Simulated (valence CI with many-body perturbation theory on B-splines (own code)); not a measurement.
E1 line list for Th LXXXV

Calculated by valence CI with perturbative core correlation (CI+MBPT): four valence electrons over a frozen Dirac-Fock core [He], radial functions for each j: 11 s, 11 p, 10 d, 8 f, 5 g, 2 h, with the one-electron correlation potential Σ1, the two-electron term Σ2, the three-electron term Σ3, Breit, model QED; selected CI, second order for the rest, scaled by the run's own slope (own B-spline code, finite nucleus).

No measured spectrum was set against this ion. As an estimate, large intervals hold to a few tenths of a per cent, small ones and those within an open d or f shell to about a per cent. Among the levels kept, up to 1000 cm⁻¹ of a level comes from second order outside the variational space, and about a tenth of that is noise between levels of different J, which matters for small intervals.

Lines 1 to 50 of 573 in falling wavelength, among levels below 1789.0 Ry, chosen from the strongest by gf and those to the six lowest levels. Wavelengths and rates use the calculated energies. Electric multipoles are in the length gauge, E1 and E2 with the static RPA response of the core. Weak lines are less certain than strong ones. Lines between different terms over intervals too small for the method are left out, as are lines whose strength nearly cancels. The highest levels of a list are the least certain.

Levels are named by their leading jj configuration (3d3/2^4 stands for four electrons in 3d with j = 3/2), which in mixed levels can hold well under half, so a name can repeat and another be missing. Letters in brackets count levels of one name in rising energy.

| λ vac (nm) | Upper | Lower | A (s⁻¹) | S (a.u.) with core polarisation | S without |
| --- | --- | --- | --- | --- | --- |
| 22.83 | (2s 2p1/2^2 4p1/2) J=1 | (2s 2p1/2^2 4s) J=1 | 2.22e+09 | 3.92e-02 | 3.92e-02 |
| 19.79 | (2s 2p1/2^2 4f7/2) J=3 | (2s 2p1/2^2 4d5/2) J=2 | 3.67e+09 | 9.82e-02 | 9.82e-02 |
| 18.16 | (2s 2p1/2^2 4f7/2) J=4 | (2s 2p1/2^2 4d5/2) J=3 | 4.98e+09 | 1.32e-01 | 1.32e-01 |
| 17.97 | (2s^2 2p1/2 4f7/2) J=4 | (2s^2 2p1/2 4d5/2) J=3 | 5.13e+09 | 1.32e-01 | 1.32e-01 |
| 17.62 | (2s^2 2p1/2 4f7/2) J=3 | (2s^2 2p1/2 4d5/2) J=2 | 5.18e+09 | 9.79e-02 | 9.79e-02 |
| 9.940 | (2s^2 2p1/2 4f5/2) J=2 | (2s^2 2p1/2 4d3/2) J=1 | 2.50e+10 | 6.06e-02 | 6.06e-02 |
| 9.669 | (2s 2p1/2 2p3/2 3p1/2) J=3 | (2s 2p1/2 2p3/2 3s) J=3 | 5.47e+09 | 1.71e-02 | 1.71e-02 |
| 9.618 | (2s 2p1/2^2 4f5/2) J=3 | (2s 2p1/2^2 4d3/2) J=2 | 3.10e+10 | 9.53e-02 | 9.53e-02 |
| 9.443 | (2s 2p1/2^2 4f5/2) J=2 | (2s 2p1/2^2 4d3/2) J=1 | 2.96e+10 | 6.15e-02 | 6.15e-02 |
| 9.192 | (2s^2 2p1/2 4f5/2) J=3 | (2s^2 2p1/2 4d3/2) J=2 | 3.56e+10 | 9.55e-02 | 9.55e-02 |
| 8.466 | (2s 2p1/2^2 4d5/2) J=3 | (2s 2p1/2^2 4p3/2) J=2 | 7.70e+10 | 1.61e-01 | 1.61e-01 |
| 8.363 | (2s^2 2p1/2 4d5/2) J=2 | (2s^2 2p1/2 4p3/2) J=1 | 6.94e+10 | 1.00e-01 | 1.00e-01 |
| 8.306 | (2s^2 2p1/2 4d5/2) J=3 | (2s^2 2p1/2 4p3/2) J=2 | 8.06e+10 | 1.60e-01 | 1.60e-01 |
| 8.227 | (2s 2p1/2^2 4d5/2) J=2 | (2s 2p1/2^2 4p3/2) J=1 | 7.61e+10 | 1.05e-01 | 1.05e-01 |
| 6.565 | (2s 2p1/2 2p3/2 3p1/2) J=2 [b] | (2s 2p1/2 2p3/2 3s) J=3 | 2.62e+10 | 1.83e-02 | 1.83e-02 |
| 3.921 | (2s 2p1/2 2p3/2 3d5/2) J=5 | (2s^2 2p3/2 3d5/2) J=4 | 5.77e+10 | 1.89e-02 | 1.89e-02 |
| 3.873 | (2s 2p1/2 2p3/2 3d5/2) J=4 [b] | (2s^2 2p3/2 3d5/2) J=3 | 2.99e+10 | 7.70e-03 | 7.71e-03 |
| 3.803 | (2p1/2^2 2p3/2 3d5/2) J=2 | (2p1/2^2 2p3/2 3p3/2) J=2 | 7.02e+10 | 9.53e-03 | 9.53e-03 |
| 3.775 | (2s 2p1/2 2p3/2^2) J=2 [a] | (2s^2 2p3/2^2) J=2 | 4.46e+09 | 5.92e-04 | 5.93e-04 |
| 3.755 | (2p1/2^2 2p3/2 3d5/2) J=1 | (2p1/2^2 2p3/2 3p3/2) J=0 | 1.10e+11 | 8.65e-03 | 8.65e-03 |
| 3.705 | (2s^2 2p3/2 3d5/2) J=1 | (2s^2 2p3/2 3p3/2) J=0 | 8.68e+10 | 6.53e-03 | 6.53e-03 |
| 3.704 | (2s^2 2p3/2 3d5/2) J=2 | (2s^2 2p3/2 3p3/2) J=2 | 6.19e+10 | 7.76e-03 | 7.76e-03 |
| 3.595 | (2p1/2^2 2p3/2 3d5/2) J=3 | (2p1/2^2 2p3/2 3p3/2) J=2 | 2.08e+11 | 3.34e-02 | 3.34e-02 |
| 3.584 | (2s 2p1/2^2 3d5/2) J=3 | (2s 2p1/2^2 3p3/2) J=2 | 2.50e+11 | 3.97e-02 | 3.97e-02 |
| 3.565 | (2p1/2^2 2p3/2 3d5/2) J=4 | (2p1/2^2 2p3/2 3p3/2) J=3 | 2.58e+11 | 5.20e-02 | 5.20e-02 |
| 3.557 | (2s 2p1/2 2p3/2 3d5/2) J=2 [d] | (2s 2p1/2 2p3/2 3p3/2) J=1 [d] | 1.65e+11 | 1.83e-02 | 1.83e-02 |
| 3.546 | (2s 2p1/2 2p3/2 3d5/2) J=3 [b] | (2s 2p1/2 2p3/2 3p3/2) J=3 [b] | 1.03e+11 | 1.58e-02 | 1.58e-02 |
| 3.543 | (2s 2p1/2 2p3/2 3d5/2) J=2 [c] | (2s 2p1/2 2p3/2 3p3/2) J=1 [c] | 1.62e+11 | 1.77e-02 | 1.77e-02 |
| 3.526 | (2s^2 2p1/2 3d5/2) J=2 | (2s^2 2p1/2 3p3/2) J=1 | 1.58e+11 | 1.71e-02 | 1.71e-02 |
| 3.525 | (2s 2p1/2 2p3/2 3d5/2) J=2 [a] | (2s 2p1/2 2p3/2 3p3/2) J=2 [a] | 5.61e+10 | 6.06e-03 | 6.06e-03 |
| 3.520 | (2s 2p1/2 2p3/2 3d5/2) J=4 [a] | (2s 2p1/2 2p3/2 3p3/2) J=3 [a] | 2.43e+11 | 4.71e-02 | 4.71e-02 |
| 3.519 | (2s 2p1/2 2p3/2 3d5/2) J=3 [c] | (2s 2p1/2 2p3/2 3p3/2) J=2 [c] | 1.75e+11 | 2.63e-02 | 2.63e-02 |
| 3.511 | (2s 2p1/2 2p3/2 3d5/2) J=3 [d] | (2s 2p1/2 2p3/2 3p3/2) J=2 [d] | 2.09e+11 | 3.12e-02 | 3.12e-02 |
| 3.510 | (2s 2p1/2 2p3/2 3d5/2) J=4 [b] | (2s 2p1/2 2p3/2 3p3/2) J=3 [b] | 1.63e+11 | 3.12e-02 | 3.12e-02 |
| 3.502 | (2s^2 2p3/2 3d5/2) J=3 | (2s^2 2p3/2 3p3/2) J=2 | 1.95e+11 | 2.89e-02 | 2.89e-02 |
| 3.485 | (2s 2p1/2 2p3/2 3d5/2) J=2 [b] | (2s 2p1/2 2p3/2 3p3/2) J=1 [b] | 7.36e+10 | 7.69e-03 | 7.69e-03 |
| 3.485 | (2s 2p1/2 2p3/2 3d5/2) J=3 [a] | (2s 2p1/2 2p3/2 3p3/2) J=2 [a] | 1.81e+11 | 2.64e-02 | 2.64e-02 |
| 3.474 | (2s 2p1/2 2p3/2 3d5/2) J=4 [c] | (2s 2p1/2 2p3/2 3p3/2) J=3 [c] | 2.55e+11 | 4.74e-02 | 4.74e-02 |
| 3.468 | (2s 2p1/2 2p3/2 3d5/2) J=5 | (2s 2p1/2 2p3/2 3p3/2) J=4 | 1.90e+11 | 4.29e-02 | 4.29e-02 |
| 3.457 | (2s 2p1/2 2p3/2 3d5/2) J=1 [c] | (2s 2p1/2 2p3/2 3p3/2) J=0 [b] | 1.12e+11 | 6.84e-03 | 6.84e-03 |
| 3.453 | (2s 2p1/2 2p3/2 3d5/2) J=1 [a] | (2s 2p1/2 2p3/2 3p3/2) J=0 [a] | 1.13e+11 | 6.90e-03 | 6.90e-03 |
| 3.442 | (2s^2 2p1/2 3d5/2) J=3 | (2s^2 2p1/2 3p3/2) J=2 | 2.59e+11 | 3.65e-02 | 3.65e-02 |
| 3.421 | (2s 2p1/2^2 3d5/2) J=2 | (2s 2p1/2^2 3p3/2) J=1 | 2.48e+11 | 2.45e-02 | 2.45e-02 |
| 3.409 | (2s^2 2p3/2 3d5/2) J=4 | (2s^2 2p3/2 3p3/2) J=3 | 2.91e+11 | 5.12e-02 | 5.12e-02 |
| 3.403 | (2s 2p1/2 2p3/2 3d5/2) J=3 [b] | (2s 2p1/2 2p3/2 3p3/2) J=2 [b] | 1.14e+11 | 1.55e-02 | 1.55e-02 |
| 3.401 | (2p1/2^2 2p3/2 3d5/2) J=2 | (2p1/2^2 2p3/2 3p3/2) J=1 | 1.87e+11 | 1.82e-02 | 1.82e-02 |
| 3.341 | (2s 2p1/2 2p3/2 3d5/2) J=2 [a] | (2s 2p1/2 2p3/2 3p3/2) J=1 [a] | 1.75e+11 | 1.61e-02 | 1.61e-02 |
| 3.328 | (2s 2p1/2 2p3/2 3d5/2) J=1 [b] | (2s 2p1/2 2p3/2 3p3/2) J=1 [b] | 1.50e+11 | 8.20e-03 | 8.20e-03 |
| 3.311 | (2s^2 2p3/2 3d5/2) J=2 | (2s^2 2p3/2 3p3/2) J=1 | 1.88e+11 | 1.68e-02 | 1.68e-02 |
| 3.307 | (2s 2p1/2 2p3/2^2) J=3 | (2s^2 2p3/2^2) J=2 | 2.33e+10 | 2.91e-03 | 2.91e-03 |

Run time: the run behind this needed 1.7 min of wall time on one thread of Arm Neoverse V1. The host was shared with other jobs, which can slow a run.
